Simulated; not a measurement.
Coupled-cluster diagnostics for MnO3F.

Geometry of the singlet (B3LYP-D4/def2-SVP):

```tsv
atom	x (Å)	y (Å)	z (Å)
Mn1	-0.022	-0.037	0.017
O2	0.400	-0.213	1.495
O3	-1.546	0.208	-0.084
O4	0.382	-1.279	-0.812
F5	0.786	1.321	-0.617
```

Correlated methods freeze 9 core orbitals; core or outer-core shells of Mn are correlated, in sets that lack core-valence functions.

Task: Estimate the CCSD(T) correlation energy, the shares of MP2 and (T), T1 and the reference's ⟨S²⟩ for: charge 0, singlet, own geometry in def2-TZVPP; and the rough time on 4 threads of Arm Neoverse V1 on a shared host.

Result: 
```tsv
state	basis	correlation (eV)	MP2 share (%)	(T) share (%)	T1	⟨S²⟩ (pure)	wall time	remarks
charge 0, singlet, own geometry	def2-TZVPP	-53.843	112.5	8.3	0.045	0.00 (0.00)	71 s	flagged by the program, restricted SCF unstable
```
Customary marks for T1 are 0.02 (closed shells), 0.045 (open shells) and about 0.05 (3d metals). T1 exceeds 0.02 in 1 of 1 rows and 0.045 in 1; the higher it lies, the less the single-reference result can be trusted.
